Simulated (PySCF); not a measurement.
NICS in isomers of C7H9PS.

NICS = −σ at a ghost point: NICS(0) at the centroid of the ring atoms, NICS(1) 1 Å to either side along the normal of their mean plane, zz for the tensor component along that normal. Level: GIAO PBE0/pcSseg-1 (PySCF, non-relativistic, gas phase) on the GFN2-xTB geometries, one conformer each. Atom numbers follow the mapped SMILES.

Question: Order these rings by mean NICS(1)zz, lowest (most negative) first (ppm).
A. ring C5–C6–C7–S8–C9 in `[CH3:1][CH2:2]/[CH:3]=[P:4]/[c:5]1[cH:6][cH:7][s:8][cH:9]1`
B. ring C5–C6–C7–C8–S9 in `[CH3:1][C:2]([CH3:3])=[P:4][c:5]1[cH:6][cH:7][cH:8][s:9]1`
C. ring C3–C4–P5–C6–C7–C8 in `[CH3:1][S:2][c:3]1[cH:4][p:5][cH:6][cH:7][c:8]1[CH3:9]`

Answer: B (-28.2), A (-26.6), C (-24.8).

```json
{"SMILES": "CC(C)=Pc1cccs1", "ring": "5-membered ring with S; formal bonds all aromatic", "NICS(0)": "-12.6", "NICS(1)": "-11.9", "NICS(1)zz": "-28.2", "HOMA": "0.82", "rms pucker (Å)": "0.00", "ring atoms with four or more neighbours": "0"}
{"SMILES": "CC/C=P/c1ccsc1", "ring": "5-membered ring with S; formal bonds all aromatic", "NICS(0)": "-12.2", "NICS(1)": "-11.3", "NICS(1)zz": "-26.6", "HOMA": "0.77", "rms pucker (Å)": "0.00", "ring atoms with four or more neighbours": "0"}
{"SMILES": "CSc1cpccc1C", "ring": "6-membered ring with P; formal bonds all aromatic", "NICS(0)": "-7.2", "NICS(1)": "-10.2", "NICS(1)zz": "-24.8", "HOMA": "0.94", "rms pucker (Å)": "0.00", "ring atoms with four or more neighbours": "0"}
```

NICS(0) gives the same order. The isotropic NICS(1) gives the same order. HOMA uses Krygowski's 1993 parameters. NICS(1) and NICS(1)zz are means over the two faces.

Timing: 3 timed runs behind this (PBE0/pcSseg-1 NMR shielding; inputs of 18 atoms) took 31 to 51 s of wall time each, on one thread of Arm Neoverse V2 or Intel Xeon Platinum 8488C. The machines were shared with other jobs, which can slow a run.
